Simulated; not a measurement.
Cost and result up the ladder for closo-1,5-C2B3 (C₂H₅B₃) (10 atoms). Total charge 0; singlet. Geometry: PBE0-D4/def2-SVP.

```xyz
10

B     0.636   -0.800    0.298
B    -0.998   -0.201   -0.311
C     0.356   -0.115   -1.068
C    -0.356    0.115    1.068
B     0.362    1.001    0.013
H     1.351   -1.700    0.634
H    -2.121   -0.427   -0.661
H     0.697   -0.226   -2.091
H    -0.697    0.226    2.091
H     0.770    2.127    0.027
```

The program on 2 threads of Arm Neoverse N1 on a shared host. Times are rough, and most runs start from the orbitals of an earlier one. PBE0-D4/def2-TZVPD serves as the yardstick here, not as an exact answer. Differences are given only for rows in sets of like size (and for xTB, whose basis is part of the method), since another set adds its own error. Binding counts from free atoms at the same level (B doublet, C triplet, H doublet; other spins of the atoms weren't run), without zero-point energy or a counterpoise term.

LC-ωPBE has ω = 0.4 bohr⁻¹. B3LYP takes the VWN-RPA correlation. HSE06 is defined as in plane-wave codes, on full-range PBE exchange.

```json
{"level": "HF/6-31G", "functions": "55", "wall time": "0.5 s", "binding energy per atom (eV)": "3.26", "difference from PBE0-D4/def2-TZVPD (eV)": "–"}
{"level": "B3LYP-D4/6-31G", "functions": "55", "wall time": "1.4 s", "binding energy per atom (eV)": "4.31", "difference from PBE0-D4/def2-TZVPD (eV)": "–"}
{"level": "HF/def2-TZVP", "functions": "185", "wall time": "1.9 s", "binding energy per atom (eV)": "3.41", "difference from PBE0-D4/def2-TZVPD (eV)": "-1.09"}
{"level": "LDA (SPW92)/def2-TZVP", "functions": "185", "wall time": "2.1 s", "binding energy per atom (eV)": "5.04", "difference from PBE0-D4/def2-TZVPD (eV)": "0.54"}
{"level": "PBE0-D4/def2-SVP", "functions": "95", "wall time": "2.1 s", "binding energy per atom (eV)": "4.57", "difference from PBE0-D4/def2-TZVPD (eV)": "–"}
{"level": "BLYP-D4/def2-TZVP", "functions": "185", "wall time": "4.3 s", "binding energy per atom (eV)": "4.37", "difference from PBE0-D4/def2-TZVPD (eV)": "-0.13"}
{"level": "LC-ωPBE/def2-TZVP", "functions": "185", "wall time": "4.6 s", "binding energy per atom (eV)": "4.48", "difference from PBE0-D4/def2-TZVPD (eV)": "-0.02"}
{"level": "BHLYP-D4/def2-TZVP", "functions": "185", "wall time": "4.7 s", "binding energy per atom (eV)": "4.31", "difference from PBE0-D4/def2-TZVPD (eV)": "-0.19"}
{"level": "HSE06-D4/def2-TZVP", "functions": "185", "wall time": "4.8 s", "binding energy per atom (eV)": "4.50", "difference from PBE0-D4/def2-TZVPD (eV)": "0.00"}
{"level": "PBE0-D4/def2-TZVP (with forces)", "functions": "185", "wall time": "7 s", "binding energy per atom (eV)": "4.50", "difference from PBE0-D4/def2-TZVPD (eV)": "0.00"}
{"level": "r2SCAN-D4/def2-TZVP", "functions": "185", "wall time": "7.5 s", "binding energy per atom (eV)": "4.48", "difference from PBE0-D4/def2-TZVPD (eV)": "-0.02"}
{"level": "PBE0-D4/def2-TZVPD", "functions": "230", "wall time": "7.5 s", "binding energy per atom (eV)": "4.50", "difference from PBE0-D4/def2-TZVPD (eV)": "0.00"}
{"level": "r2SCAN-D4/def2-TZVPD", "functions": "230", "wall time": "12 s", "binding energy per atom (eV)": "4.48", "difference from PBE0-D4/def2-TZVPD (eV)": "-0.02"}
{"level": "B97M-V/def2-TZVP", "functions": "185", "wall time": "15 s", "binding energy per atom (eV)": "4.48", "difference from PBE0-D4/def2-TZVPD (eV)": "-0.02"}
```
